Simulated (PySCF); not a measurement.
CH2O, charge -1, doublet, geometry from GFN2-xTB (a state made from the parent by changing its charge; the spin is typed, not shown lowest) (in this run its highest filled SCF level lies above zero, so its values depend strongly on the basis, on diffuse functions most of all); BLYP/6-31G** (PySCF).

This input is right and runs as meant.

Here is a job for PySCF.
```python
from pyscf import gto, scf, dft

mol = gto.M(
    atom='''
C 
O  1 1.310497
H  1 1.124012 2 118.495682
H  1 1.124012 3 110.302055 2 141.228327
''',
    basis='6-31g**',
    charge=-1,
    spin=1,
    verbose=4,
)

mf = dft.UKS(mol)
mf.xc = 'blyp'
mf.kernel()
```

It converges to -114.40097 Eh.

Edit:
```diff
 H  1 1.124012 2 118.495682
-H  1 1.124012 3 110.302055 2 141.228327
+H  1 1.124012 1 110.302055 2 141.228327
 ''',
```

**Question.** Predict the outcome of the edited job.

**Answer.** Row 4 names one atom for both the bond and the angle. The program stops before any SCF cycle: `numpy.linalg.LinAlgError: A singular matrix detected: slice(s) [0] are singular.`.

Edit:
```diff
 mf.xc = 'blyp'
+mf.disp = 'd3-bj'
 mf.kernel()
```

**Question.** Predict the outcome of the edited job.

**Answer.** The dispersion key is misspelt. The program stops before any SCF cycle: `ValueError: Unknown dispersion version d3-bj.`.

Edit:
```diff
 H  1 1.124012 2 118.495682
-H  1 1.124012 3 110.302055 2 141.228327
+H  1 110.302055 3 1.124012 2 141.228327
 ''',
```

**Question.** Predict the outcome of the edited job.

**Answer.** Distance and angle are swapped in row 4. The run doesn't converge: `SCF not converged.`.

Edit:
```diff
     charge=-1,
-    spin=1,
+    spin=2,
 )
```

**Question.** What does the program do after this edit?

**Answer.** spin was given the multiplicity 2S+1, but PySCF reads 2S. The program stops before any SCF cycle: `RuntimeError: Electron number 17 and spin 2 are not consistent`.
